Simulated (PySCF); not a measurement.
**Two-component Hartree-Fock for Ac⁷⁰⁺ (actinium, charge +70)**

Start: [Ar] 3d1; 3d5/2 filled at m_j = +5/2. Calculated with PySCF 2.14 in an even-tempered Gaussian basis (15 s from 25 bohr⁻², ratio 2.8; 13 p from 33 bohr⁻², ratio 2.8; 8 d from 33 bohr⁻², ratio 2.8; 3 f from 100 bohr⁻², ratio 3): generalised Hartree-Fock with the X2C-1e Hamiltonian and a Gaussian nucleus; one run each with spin-orbit coupling (SO) screened by Boettger's factors, then bare. This is a chosen level, not necessarily the ground level.

| spinor shell | electrons | ε, screened SO (eV) | ε, bare SO (eV) | weight of nominal j (bare SO) | rms radius, bare SO (bohr) |
| --- | --- | --- | --- | --- | --- |
| 1s1/2 | 2 | -113135.8 | -113133.0 | 1.000 | 0.0161 |
| 2s1/2 | 2 | -25591.9 | -25591.2 | 1.000 | 0.0644 |
| 2p1/2 | 2 | -24877.7 | -24950.5 | 1.000 | 0.0539 |
| 2p3/2 | 4 | -21580.6 | -21562.0 | 1.000 | 0.0630 |
| 3s1/2 | 2 | -9965.1 | -9964.9 | 1.000 | 0.159 |
| 3p1/2 | 2 | -9673.2 | -9691.9 | 1.000 | 0.149 |
| 3p3/2 | 4 | -8812.6 | -8807.6 | 1.000 | 0.166 |
| 3d5/2 | 1 | -8308.5 | -8299.5 | 1.000 | 0.144 |

```
   quantity   screened SO       bare SO
E (hartree)  -20056.61696  -20059.66776
        M_J           5/2           5/2
       ⟨J²⟩         8.750         8.750
       ⟨L²⟩         6.134         6.141
       ⟨S²⟩         0.884         0.891
```

Each row is a mean over spinors that exchange with the open shell spreads, by up to 33.704 eV (3p3/2).

Breit and QED terms are absent; they matter most for the inner s and p1/2 levels.

Densities and radii are taken from the X2C orbitals without a picture-change correction, which distorts them close to the nucleus.
